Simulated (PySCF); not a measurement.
Isomers of C8H14NP, mass 155.086 u with the commonest isotopes. Method: PBE0/pcSseg-1 in PySCF (dipole) on a GFN2-xTB geometry, gas phase. One conformer each, none proved a minimum here; rigid rotors.

**Question.** Order these by out-of-plane moment Σ m c² = (Ia + Ib − Ic)/2, smallest first.
A. `[CH:1]#[C:2][CH2:3][P:4]([CH2:5][CH:6]=[CH2:7])[N:8]([CH3:9])[CH3:10]` with C2–C3–P4–C5 170°, C3–P4–C5–C6 -64°, P4–C5–C6–C7 116°, C3–P4–N8–C9 67°
B. `[CH2:1]=[CH:2][C:3]1=[C:4]([CH3:5])[P:6]([NH:7][CH3:8])[CH2:9][CH2:10]1` with C1–C2–C3–C4 -171°, C4–P6–N7–C8 171°, C3–C4–P6–N7 123°, C4–P6–C9–C10 -25°, P6–C9–C10–C3 27°, C2–C3–C10–C9 165°
C. `[CH3:1][P:2]([CH2:3][C:4]#[N:5])[CH:6]1[CH2:7][CH2:8][CH2:9][CH2:10]1` with C1–P2–C3–C4 -56°, C1–P2–C6–C7 162°, P2–C6–C7–C8 142°, C6–C7–C8–C9 -39°, C7–C8–C9–C10 42°, C8–C9–C10–C6 -28°
D. `[CH3:1][C:2]#[C:3][P:4]1(=[N:5][CH3:6])[CH2:7][CH2:8][CH2:9][CH2:10]1` with C3–P4–C7–C8 109°, P4–C7–C8–C9 -33°, C7–C8–C9–C10 51°, C8–C9–C10–P4 -43°
E. `[CH2:1]=[CH:2][C@@H:3]1[C@@H:4]([CH3:5])[P@@:6]1(=[NH:7])/[CH:8]=[CH:9]/[CH3:10]` with C1–C2–C3–C4 -145°, C4–P6–C8–C9 -145°
F. `CC1=CP=CN1C(C)(C)C`

**Answer.** B (36.11 u·Å²), A (39.00 u·Å²), F (57.86 u·Å²), C (80.21 u·Å²), D (82.70 u·Å²), E (117.78 u·Å²).

**Question.** Order these by radius of gyration √(Σ m r²/M), smallest first.
A. `[CH3:1][C:2]#[C:3][P:4]1(=[N:5][CH3:6])[CH2:7][CH2:8][CH2:9][CH2:10]1` with C3–P4–C7–C8 109°, P4–C7–C8–C9 -33°, C7–C8–C9–C10 51°, C8–C9–C10–P4 -43°
B. `[CH3:1][P:2]([CH2:3][C:4]#[N:5])[CH:6]1[CH2:7][CH2:8][CH2:9][CH2:10]1` with C1–P2–C3–C4 -56°, C1–P2–C6–C7 162°, P2–C6–C7–C8 142°, C6–C7–C8–C9 -39°, C7–C8–C9–C10 42°, C8–C9–C10–C6 -28°
C. `CC1=CP=CN1C(C)(C)C`
D. `[CH2:1]=[CH:2][C@@H:3]1[C@@H:4]([CH3:5])[P@@:6]1(=[NH:7])/[CH:8]=[CH:9]/[CH3:10]` with C1–C2–C3–C4 -145°, C4–P6–C8–C9 -145°
E. `[CH:1]#[C:2][CH2:3][P:4]([CH2:5][CH:6]=[CH2:7])[N:8]([CH3:9])[CH3:10]` with C2–C3–P4–C5 170°, C3–P4–C5–C6 -64°, P4–C5–C6–C7 116°, C3–P4–N8–C9 67°

**Answer.** C (2.214 Å), B (2.315 Å), A (2.384 Å), E (2.421 Å), D (2.513 Å).

**Question.** Order these by rotational constant B, largest first.
A. `[CH3:1][C:2]#[C:3][P:4]1(=[N:5][CH3:6])[CH2:7][CH2:8][CH2:9][CH2:10]1` with C3–P4–C7–C8 109°, P4–C7–C8–C9 -33°, C7–C8–C9–C10 51°, C8–C9–C10–P4 -43°
B. `Cc1cpcn1C(C)(C)C`
C. `[CH2:1]=[CH:2][C@@H:3]1[C@@H:4]([CH3:5])[P@@:6]1(=[NH:7])/[CH:8]=[CH:9]/[CH3:10]` with C1–C2–C3–C4 -145°, C4–P6–C8–C9 -145°
D. `[CH3:1][P:2]([CH2:3][C:4]#[N:5])[CH:6]1[CH2:7][CH2:8][CH2:9][CH2:10]1` with C1–P2–C3–C4 -56°, C1–P2–C6–C7 162°, P2–C6–C7–C8 142°, C6–C7–C8–C9 -39°, C7–C8–C9–C10 42°, C8–C9–C10–C6 -28°
E. `[CH2:1]=[CH:2][C:3]1=[C:4]([CH3:5])[P:6]([NH:7][CH3:8])[CH2:9][CH2:10]1` with C1–C2–C3–C4 -171°, C4–P6–N7–C8 171°, C3–C4–P6–N7 123°, C4–P6–C9–C10 -25°, P6–C9–C10–C3 27°, C2–C3–C10–C9 165°

**Answer.** B (938.3 MHz), A (879.7 MHz), D (807.2 MHz), E (705.7 MHz), C (630.5 MHz).

```tsv
SMILES	point group	Ia (u·Å²)	Ib (u·Å²)	Ic (u·Å²)	κ	μa (D)	μb (D)	μc (D)
CC#CP1(=NC)CCCC1	C1	389.74	574.48	798.82	-0.26	1.48	3.14	1.11
C=CC1=C(C)P(NC)CC1	C1	218.26	716.09	862.12	-0.86	0.15	0.51	1.40
Cc1cpcn1C(C)(C)C	C1	279.65	538.64	702.56	-0.60	4.31	0.95	0.02
C#CCP(CC=C)N(C)C	C1	408.88	538.83	869.71	0.09	0.18	1.10	0.61
C=C[C@@H]1[C@@H](C)[P@@]1(=N)/C=C/C	C1	295.44	801.56	861.44	-0.92	2.08	1.05	2.77
CP(CC#N)C1CCCC1	C1	284.98	626.12	750.68	-0.76	1.25	1.72	1.60
```

Cost: 6 timed runs behind this (PBE0/pcSseg-1 NMR shielding; inputs of 24 atoms) took 59 s to 3.1 min of wall time each (median 65 s), on one thread of Arm Neoverse V1 (where recorded). Some hosts were shared, so the times are rough.
